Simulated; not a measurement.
Results of a calculation; reference values are marked as such.
All-electron atom: Np LXIV in [Ar] 3d10 4s2 (the NIST ground configuration). Level of theory: scalar-relativistic Kohn-Sham, r2SCAN, spin-unpolarised, spherical densities, finite nucleus; meta-GGA in the generalised Kohn-Sham scheme; Fermi nuclear charge, rms radius 5.7436 fm (a radial shooting solver on a logarithmic mesh with Libxc functionals).

Normalised radial functions P(r) = r R(r), r in bohr:

| r | 3s | 3p |
|---|---|---|
| 0.001384 | 0.7220 | 0.0377 |
| 0.001759 | 0.8234 | 0.0551 |
| 0.002218 | 0.9230 | 0.0795 |
| 0.00282 | 1.0204 | 0.1157 |
| 0.003556 | 1.0987 | 0.1656 |
| 0.004521 | 1.1478 | 0.2384 |
| 0.005701 | 1.1441 | 0.3361 |
| 0.007247 | 1.0614 | 0.4731 |
| 0.00914 | 0.8779 | 0.6472 |
| 0.01162 | 0.5563 | 0.8732 |
| 0.01465 | 0.1091 | 1.1298 |
| 0.01863 | -0.4710 | 1.4093 |
| 0.02349 | -1.0709 | 1.6415 |
| 0.02986 | -1.5842 | 1.7522 |
| 0.03766 | -1.7784 | 1.6186 |
| 0.04788 | -1.4576 | 1.1141 |
| 0.06038 | -0.5543 | 0.2298 |
| 0.07676 | 0.8336 | -0.9778 |
| 0.09758 | 2.2102 | -2.1507 |
| 0.1231 | 2.9594 | -2.8245 |
| 0.1564 | 2.8014 | -2.7495 |
| 0.1973 | 1.9514 | -2.0286 |
| 0.2508 | 0.9509 | -1.0794 |
| 0.3163 | 0.3217 | -0.4091 |
| 0.4021 | 0.0647 | -0.0955 |
| 0.5071 | 0.0077 | -0.0136 |
| 0.6446 | 0.0004 | -0.0009 |
| 0.8129 | 0.0000 | 0.0000 |

3s: eigenvalue -9381.6 eV, 2 radial nodes at r = 0.0154, 0.0669 bohr, <r> = 0.143 bohr, 90 % of the charge inside 0.209 bohr. 3p: eigenvalue -8297.9 eV, 1 radial node at r = 0.0634 bohr, <r> = 0.146 bohr, 90 % of the charge inside 0.218 bohr.

Time and hardware: the run behind this took 0.09 s of wall time on one thread (processor not recorded).
